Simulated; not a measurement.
Fractional charge and spin in the 6p shell of radon: the spin-up occupation runs from 1 to 2 and the spin-down occupation from 0 to 1; the fullest corner is Rn3+, [Hg] 6p(up 2, down 1). Calculated with a radial shooting solver on a logarithmic mesh with Libxc functionals: scalar-relativistic Kohn-Sham, r2SCAN, spin-polarised, spherical densities, finite nucleus; meta-GGA in the generalised Kohn-Sham scheme; Fermi nuclear charge, rms radius of each element as measured or else 0.836 A^(1/3) + 0.57 fm. Energy (eV) minus the two flat planes that join the four corners (they meet along the diagonal where the two added fractions sum to one electron); zero is where a piecewise linear energy would lie.

| down \ up | 1 | 1.25 | 1.5 | 1.75 | 2 |
|---|---|---|---|---|---|
| 0 | 0.000 | -0.928 | -1.237 | -0.928 | 0.000 |
| 0.25 | -0.860 | -1.087 | -0.702 | 0.294 | -0.818 |
| 0.5 | -1.154 | -0.686 | 0.386 | -0.657 | -1.097 |
| 0.75 | -0.869 | 0.287 | -0.681 | -1.051 | -0.825 |
| 1 | 0.000 | -0.883 | -1.177 | -0.882 | 0.000 |

Corners above the fullest one (they belong to Rn4+ and the next ion): (up 2, down 0) 38.490 eV, (up 1, down 1) 40.009 eV, (up 1, down 0) 89.378 eV. With half an added electron in each spin the energy lies 0.386 eV from the planes, and with half an added electron in spin up alone -1.237 eV. The planes are only a guide here: the flat-plane condition holds for ground states with one frontier orbital, while this shell is degenerate and averaged over m.

Time and hardware: 25 timed runs behind this took 0.25 to 0.26 s of wall time each (median 0.26 s), on one thread (processor not recorded).
